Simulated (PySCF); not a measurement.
Al(F)2(Me)(SH2) (CH₅AlF₂S), SMILES S.[CH3][Al]([F])[F] (of its parts, which are bonded in the computed structure), neutral, multiplicity 1. Atoms are numbered in the order given.

```xyz
10

Al     0.1710    -0.6713     0.0000
F      1.0789    -0.5187    -1.4053
F      1.0789    -0.5187     1.4053
C     -1.4990    -1.6546     0.0000
H     -2.1045    -1.4214     0.8917
H     -2.1045    -1.4214    -0.8917
H     -1.3229    -2.7439     0.0000
S     -0.4961     1.8413     0.0000
H      0.4096     2.0587    -0.9839
H      0.4096     2.0587     0.9839
```
Charge 0, spin multiplicity 1.

Geometry optimised at B3LYP-D3(BJ)/def2-SVP. The structure was generated by enumeration; whether it is a known compound was not checked.

Method: PBE/def2-TZVP run with PySCF.

The molecule is in vacuum.

Computed frontier levels, gap, dipole moment and polarisability:
```json
{
  "highest_occupied_level": "-7.01 eV",
  "lowest_empty_level": "-1.70 eV",
  "orbital_gap": "5.31 eV",
  "dipole_moment": "0.682 e·Å",
  "quadrupole, principal values (traceless, Buckingham form, about the centre of nuclear charge)": "-5.26, -4.70, 9.96 D·Å",
  "mean_static_polarisability": "57.5 bohr³ (8.52 Å³)",
  "polarisability_principal_values": "51.2, 54.3, 66.9 bohr³"
}
```
